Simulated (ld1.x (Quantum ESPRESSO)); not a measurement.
Before and after: TM potential for thorium (Th)

thorium, norm-conserving Troullier–Martins (Kleinman–Bylander form), made with ld1.x (Quantum ESPRESSO) 7.5 (PBE, scalar-relativistic). Core [Xe] 4f14 5d10 6s2, reference 5f0 6p6 6d2 7s2 7p0. Waves: 6p (bound): rc 2.15 bohr; 6d (bound): rc 3.90 bohr; 5f (bound, empty): rc 2.00 bohr; 7s (bound): rc 3.70 bohr. Local part: the s channel. Core correction: a·sin(br)/r model core inside 1.70 bohr.

Change: wave 6p (bound): rc 2.15 bohr becomes 6p (bound): rc 3.08 bohr.

Cutoffs: the cutoffs (Ry, on a coarse ladder) from which the occupation-weighted sum of valence levels, in a spherical-Bessel basis at the reference potential, stays within 10 and 1 mRy of its value at 400 Ry; they do not see the model core or the augmentation charge, which bear on the density cutoff. Errors are all-electron minus pseudo energies relative to the spin-unpolarised reference configuration.

**Question.** What does the change do?

**Answer.** The potential gets softer (35 Ry and 45 Ry → 10 Ry and 18 Ry); of the 7 tests that both files solve, the error grows in 0 and shrinks in 1 by more than 15 % and 0.3 meV (median size 49.1 → 34.2 meV); neither file shows a bound ghost. A larger radius leaves more room for a smooth pseudo-wave, so fewer plane waves are needed.

| quantity | base | changed |
| --- | --- | --- |
| cutoff, loose | 35 Ry | 10 Ry |
| cutoff, tight | 45 Ry | 18 Ry |
| loose cutoff by channel (10 mRy a level) | p 18 Ry, d 8 Ry, s 6 Ry | p 8 Ry, d 8 Ry, s 6 Ry |
| bound ghosts | none | none |
| error for 5f0 6p6 6d2 7s1 7p0, meV [ΔE 6.89 eV] | -6.5 | -6.5 |
| error for 5f0 6p6 6d2 7s0 7p0, meV [ΔE 19.07 eV] | -34 | -34 |
| error for 5f0 6p6 6d1 7s0 7p0, meV [ΔE 37.89 eV] | -29 | -27 |
| error for 5f1 6p6 6d1 7s1 7p0, meV [ΔE 6.63 eV] | -299 | -269 |
| error for 5f1 6p6 6d1 7s2 7p0, meV [ΔE 0.18 eV] | -217 | -187 |
| error for 5f0 6p6 6d0 7s0 7p0, meV [ΔE 65.04 eV] | -49 | -30 |
| error for 5f0 6p6 6d3 7s0 7p0, meV [ΔE 7.80 eV] | -59 | -57 |
| s: phases at 4.24 bohr within 0.05 rad from the reference energy up to (Ry; the scan ends near 5) | 1.0 | 1.0 |
| p: phases at 4.24 bohr within 0.05 rad from the reference energy up to (Ry; the scan ends near 5) | -0.4 | -0.4 |
| d: phases at 4.24 bohr within 0.05 rad from the reference energy up to (Ry; the scan ends near 5) | 0.7 | 0.7 |
| f: phases at 4.24 bohr within 0.05 rad from the reference energy up to (Ry; the scan ends near 5) | 0.2 | 0.2 |

Base: The cutoffs count occupied waves only; the empty 5f level needs 70 Ry at the loose tolerance. Changed file: The cutoffs count occupied waves only; the empty 5f level needs 70 Ry at the loose tolerance.

Time and hardware: of two timed runs behind this, the shorter took 1.8 s of wall time and the longer 1.9 s, on one thread (processor not recorded).
